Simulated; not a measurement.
V2+, 21 electrons, occupied as [Ar] 3d3 (the NIST ground configuration).

Calculated with a radial shooting solver on a logarithmic mesh with Libxc functionals: scalar-relativistic Kohn-Sham, B86b exchange with PBE correlation, spin-unpolarised, spherical densities, finite nucleus; Fermi nuclear charge, rms radius 3.6002 fm.

Energy parts (eV):
| part | energy |
|---|---|
| total | -25808.517 |
| kinetic | 26048.416 |
| electron-nucleus | -61075.549 |
| Hartree | 10443.897 |
| exchange-correlation | -1225.281 |

Orbitals (lengths in bohr, moments of r in powers of bohr; <r^-3> diverges for s and p1/2):
orbital  occ.  eigenvalue (eV)  <r^-3>
1s          2        -5382.911       -
2s          2        -619.2429       -
2p          6        -519.7662   310.8
3s          2         -86.8140       -
3p          6         -60.6149   36.59
3d          3         -21.3389   2.747
4s          0         -17.7699       -
4p          0         -12.9199   3.536

The highest occupied level is 3d at -21.339 eV. The density falls to 0.001 e/bohr^3 at r = 3.16 bohr. The electron density at the nucleus is 9947 e/bohr^3 (large components only).

Run time: the run behind this took 0.09 s (wall time) on one thread (processor not recorded).
